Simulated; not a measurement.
# Nudged elastic band run: GaH3O2

The input (input.yaml):

```yaml
crystal:
  periodic: [false, false, false]
  atoms:
    - { symbol: Ga, position_ang: [0.290016, -0.149128, 0.543264] }
    - { symbol: H, position_ang: [-0.119422, 0.323293, 1.967168] }
    - { symbol: O, position_ang: [2.014569, -0.410332, 0.10533] }
    - { symbol: H, position_ang: [2.094618, -0.709353, -0.81667] }
    - { symbol: O, position_ang: [-0.830894, -0.495859, -0.833414] }
    - { symbol: H, position_ang: [-1.764487, -0.357222, -0.603679] }
basis:
  gaussian: { orbitals: def2-TZVP }
hamiltonian:
  xc: pbe
neb:
  order_check: false
  images: 9
  f_tol: 0.03
  max_iterations: 60
  final_atoms:
    - { symbol: Ga, position_ang: [-0.49365835, 1.09799974, 0.27621617] }
    - { symbol: H, position_ang: [1.67096569, -0.60820762, 1.41789722] }
    - { symbol: O, position_ang: [1.55203779, -0.18219852, 0.55128194] }
    - { symbol: H, position_ang: [1.01885949, -0.81368344, 0.00235757] }
    - { symbol: O, position_ang: [-0.65649508, -0.55461386, -0.64987415] }
    - { symbol: H, position_ang: [-1.40730955, -0.7378973, -1.23587975] }
  initial_path:
    images:
      - { positions_ang: [[0.290016, -0.149128, 0.543264], [-0.119422, 0.323293, 1.967168], [2.014569, -0.410332, 0.10533], [2.094618, -0.709353, -0.81667], [-0.830894, -0.495859, -0.833414], [-1.764487, -0.357222, -0.603679]] }
      - { positions_ang: [[0.23091723, -0.11939223, 0.44100881], [0.11689642, 0.23096472, 1.86113042], [2.00203856, -0.32877224, 0.16235217], [2.12992226, -0.75251556, -0.62697545], [-0.97483398, -0.38247659, -0.84048229], [-1.82054048, -0.44640911, -0.63503466]] }
      - { positions_ang: [[0.17181846, -0.08965646, 0.33875362], [0.35321483, 0.13863645, 1.75509284], [1.98950812, -0.24721247, 0.21937434], [2.16522652, -0.79567812, -0.43728091], [-1.11877397, -0.26909418, -0.84755057], [-1.87659396, -0.53559622, -0.66639032]] }
      - { positions_ang: [[0.11271968, -0.05992069, 0.23649843], [0.58953325, 0.04630817, 1.64905527], [1.97697768, -0.16565271, 0.27639651], [2.20053078, -0.83884068, -0.24758636], [-1.26271395, -0.15571177, -0.85461886], [-1.93264744, -0.62478333, -0.69774598]] }
      - { positions_ang: [[0.05362091, -0.03018492, 0.13424324], [0.82585167, -0.04602011, 1.54301769], [1.96444724, -0.08409294, 0.33341868], [2.23583504, -0.88200324, -0.05789182], [-1.40665394, -0.04232935, -0.86168714], [-1.98870092, -0.71397043, -0.72910165]] }
      - { positions_ang: [[-0.00547786, -0.00044915, 0.03198804], [1.06217009, -0.13834839, 1.43698011], [1.9519168, -0.00253318, 0.39044085], [2.2711393, -0.9251658, 0.13180273], [-1.55059392, 0.07105306, -0.86875543], [-2.04475439, -0.80315754, -0.76045731]] }
      - { positions_ang: [[-0.10311396, 0.21924063, 0.08083367], [1.18392921, -0.23232023, 1.43316353], [1.87194099, -0.03846625, 0.42260907], [2.02068334, -0.90286933, 0.1059137], [-1.37177415, -0.05408033, -0.82497917], [-1.91726543, -0.79010549, -0.8555418]] }
      - { positions_ang: [[-0.20075006, 0.43893041, 0.12967929], [1.30568833, -0.32629208, 1.42934696], [1.79196519, -0.07439932, 0.45477729], [1.77022738, -0.88057285, 0.08002467], [-1.19295439, -0.17921371, -0.78120292], [-1.78977646, -0.77705344, -0.95062629]] }
      - { positions_ang: [[-0.29838615, 0.65862018, 0.17852492], [1.42744745, -0.42026393, 1.42553038], [1.71198939, -0.11033239, 0.48694551], [1.51977142, -0.85827638, 0.05413564], [-1.01413462, -0.30434709, -0.73742666], [-1.66228749, -0.7640014, -1.04571077]] }
      - { positions_ang: [[-0.39602225, 0.87830996, 0.22737054], [1.54920657, -0.51423578, 1.4217138], [1.63201359, -0.14626545, 0.51911372], [1.26931545, -0.83597991, 0.0282466], [-0.83531485, -0.42948048, -0.69365041], [-1.53479852, -0.75094935, -1.14079526]] }
      - { positions_ang: [[-0.49365835, 1.09799974, 0.27621617], [1.67096569, -0.60820762, 1.41789722], [1.55203779, -0.18219852, 0.55128194], [1.01885949, -0.81368344, 0.00235757], [-0.65649508, -0.55461386, -0.64987415], [-1.40730955, -0.7378973, -1.23587975]] }
```

Launched with:

```bash
$ dft run input.yaml --threads 4 --pin off --max-ram 5120MiB --backend cpu --events-out ev --progress --plain --runs-dir out
```

Output, in part (warnings, iteration lines, the closing report on the highest movable image, with atoms numbered from 0):

```
NEB end point (image 0): max|allowed force component| = 1.077e-2 eV/Å (the criterion of neb.relax_end_points is 1.000e-2)
NEB end point (image 10): max|allowed force component| = 1.549e-2 eV/Å (the criterion of neb.relax_end_points is 1.000e-2)
NEB iter   1: max|band force component| = 1.140e1 eV/Å  barrier→ = 4.5149 eV  barrier← = 4.3699 eV  Δτ_max = 0.1963 Å  (316 SCF iters)
NEB iter   2: max|band force component| = 4.735e0 eV/Å  barrier→ = 2.3925 eV  barrier← = 2.2475 eV  Δτ_max = 0.1987 Å  (323 SCF iters)
NEB iter   3: max|band force component| = 2.193e0 eV/Å  barrier→ = 1.9913 eV  barrier← = 1.8462 eV  Δτ_max = 0.1925 Å  (309 SCF iters)
NEB iter   4: max|band force component| = 1.257e0 eV/Å  barrier→ = 1.9418 eV  barrier← = 1.7968 eV  Δτ_max = 0.1884 Å  (311 SCF iters)
NEB iter   5: max|band force component| = 6.754e-1 eV/Å  barrier→ = 1.8786 eV  barrier← = 1.7336 eV  Δτ_max = 0.2000 Å  (304 SCF iters)
NEB iter   6: max|band force component| = 1.243e0 eV/Å  barrier→ = 1.8937 eV  barrier← = 1.7487 eV  Δτ_max = 0.1006 Å  (311 SCF iters)
NEB iter   7: max|band force component| = 1.264e0 eV/Å  barrier→ = 2.0683 eV  barrier← = 1.9233 eV  Δτ_max = 0.0502 Å  (272 SCF iters)
NEB iter   8: max|band force component| = 8.790e-1 eV/Å  barrier→ = 2.0719 eV  barrier← = 1.9268 eV  Δτ_max = 0.0504 Å  (273 SCF iters)
NEB iter   9: max|band force component| = 4.547e-1 eV/Å  barrier→ = 2.0468 eV  barrier← = 1.9017 eV  CI = image 5  Δτ_max = 0.1004 Å  (273 SCF iters)
NEB iter  10: max|band force component| = 4.442e-1 eV/Å  barrier→ = 2.0166 eV  barrier← = 1.8715 eV  CI = image 5  Δτ_max = 0.0961 Å  (272 SCF iters)
NEB iter  11: max|band force component| = 3.069e-1 eV/Å  barrier→ = 2.0131 eV  barrier← = 1.8681 eV  CI = image 5  Δτ_max = 0.0978 Å  (274 SCF iters)
NEB iter  12: max|band force component| = 2.164e-1 eV/Å  barrier→ = 2.0114 eV  barrier← = 1.8664 eV  CI = image 5  Δτ_max = 0.0347 Å  (282 SCF iters)
NEB iter  13: max|band force component| = 6.745e-2 eV/Å  barrier→ = 2.0112 eV  barrier← = 1.8662 eV  CI = image 5  Δτ_max = 0.0199 Å  (278 SCF iters)
NEB iter  14: max|band force component| = 3.400e-2 eV/Å  barrier→ = 2.0112 eV  barrier← = 1.8662 eV  CI = image 5  Δτ_max = 0.0077 Å  (281 SCF iters)
NEB iter  15: max|band force component| = 1.271e-2 eV/Å  barrier→ = 2.0111 eV  barrier← = 1.8661 eV  CI = image 5  Δτ_max = 0.0000 Å  (627 SCF iters)
Total energy: -56509.99294488 eV, -2076.7039368753 hartree
Atom 0 at    -0.200001    -0.053034     0.540376 Å, force    -0.000047     0.000273     0.007558 eV/Å
Atom 1 at     1.076559    -0.105820     1.563997 Å, force    -0.002102    -0.001022    -0.001277 eV/Å
Atom 2 at     1.758508    -0.041759     0.221635 Å, force     0.002428     0.002668    -0.004070 eV/Å
Atom 3 at     2.245387    -0.815369    -0.129818 Å, force    -0.002140    -0.001197     0.001886 eV/Å
Atom 4 at    -1.115851    -0.401289    -0.980013 Å, force     0.001579    -0.001272    -0.007253 eV/Å
Atom 5 at    -2.080201    -0.381330    -0.854178 Å, force     0.000282     0.000549     0.003157 eV/Å
Dipole moment:    -0.252064    -0.211672     0.170788 e Å
```

It converged. The profile has 2 maxima (images 2, 5) with wells between them (image 3): this band takes more than one step, which may be the mechanism or a detour left from its start path. A vibrational analysis at the climbing image gives one clearly imaginary mode, 1180i cm⁻¹: a first-order saddle point. The orbitals stay closed-shell, which can raise the energy where a bond breaks towards radicals; this wasn't checked here.

Final band (atoms are numbered from 1 in the order of the input):

```tsv
image	path coordinate (Å)	energy (kcal/mol)	Ga1–H2 (Å)	Ga1–O3 (Å)	H2–O3 (Å)
0	0.00	0.0	1.56	1.80	2.93
1	0.73	4.8	1.56	1.79	2.94
2	1.46	5.9	1.57	1.79	3.17
3	2.19	5.0	1.56	1.80	2.86
4	2.92	20.1	1.54	1.82	2.25
5	3.65	46.4	1.64	1.98	1.51
6	4.19	19.4	2.00	2.23	1.03
7	4.73	9.6	2.57	2.45	0.97
8	5.27	7.0	2.87	2.45	0.97
9	5.82	4.8	2.97	2.42	0.97
10	6.36	3.3	2.98	2.43	0.97
```

Time of the run: 88 s on 4 threads of Arm Neoverse V2, on a shared host, peak memory 0.21 GiB.
